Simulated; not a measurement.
`C[BH][AlH][F]` + `[AlH2][SiH2][SiH3]` → `[F][AlH][SiH2][SiH2][AlH2]` + `BC`  (formal exchange of groups at the Al–B bond)

Program: an electronic-structure code. Geometries: PBE0-D4/def2-TZVP. ΔE: electronic, gas phase. CCSD(T)/CBS is the MP2 limit (def2-TZVPP, def2-QZVPP) plus CCSD(T) − MP2 in def2-TZVPP, frozen cores. This one scheme is used for every species. DFT in def2-TZVPP. B3LYP here is the variant with VWN-RPA as its local correlation; programs differ in this. HSE06 is defined as in plane-wave codes. One conformer a species, not always the lowest. Close contacts that the SMILES don't draw, and that count in the energies: Al···F 1.96 Å in `[F][AlH][SiH2][SiH2][AlH2]`.

| level | ΔE (kJ/mol) | difference from CCSD(T)/CBS |
| --- | --- | --- |
| LDA (SPW92) | -117.7 | -15.1 |
| PBE-D4 | -102.7 | -0.1 |
| r2SCAN-D4 | -108.6 | -6.0 |
| B3LYP-D4 | -97.1 | 5.5 |
| r2SCANh-D4 | -109.1 | -6.5 |
| CAM-B3LYP-D4 | -97.3 | 5.3 |
| PBE-QIDH | -104.4 | -1.8 |
| BLYP | -80.1 | 22.5 |
| r2SCANh | -107.6 | -5.0 |
| HSE06 | -99.7 | 2.9 |
| BHLYP | -91.9 | 10.7 |
| CAM-B3LYP | -91.4 | 11.2 |
| CCSD(T)/def2-SVP | -110.6 | -8.0 |
| CCSD/def2-TZVPP | -95.9 | 6.7 |
| HF/def2-QZVPP | -80.5 | 22.1 |
| MP2/def2-QZVPP | -103.9 | -1.3 |
| CCSD(T)/CBS | -102.6 | 0 |

Largest T1 diagnostic among the species: 0.014.

Leaving LDA and LC-ωPBE aside and taking each functional with its dispersion term where it has one, the values, not all of them listed here, spread over 16.8 kJ/mol, from r2SCAN0-D4 to BLYP-D4. LDA lies −21.3 kJ/mol from PBE without D4. The D4 term adds −10.5 kJ/mol with B3LYP and −5.5 kJ/mol with PBE0; it sums over pairs of atoms, weighted by their polarisabilities, and B3LYP, whose exchange is more repulsive, gets the larger term.

CCSD(T)/CBS has its own doubt, a few kJ/mol and more with outer-core shells, so smaller differences from it don't rank the levels.

Wall times of runs on species here (7 to 12 atoms): CCSD(T)/def2-SVP single point (4 runs), 0.81 to 5 s each; LC-wPBE/def2-TZVPP single point (4 runs), 1.5 to 4.1 s each; r2SCAN0-D4/def2-TZVPP single point (4 runs), 1.9 to 8 s each; r2SCAN-D4/def2-TZVPP single point (4 runs), 1.9 to 7 s each; MP2/def2-QZVPP single point (3 runs), 15 to 32 s each; PBE0-D4/def2-TZVP vibrational analysis (4 runs), 38 s to 3.9 min each. They ran on 2 to 4 threads of various Arm Neoverse and Intel Xeon processors (where recorded). Some hosts were shared with other jobs. The program was a development build.
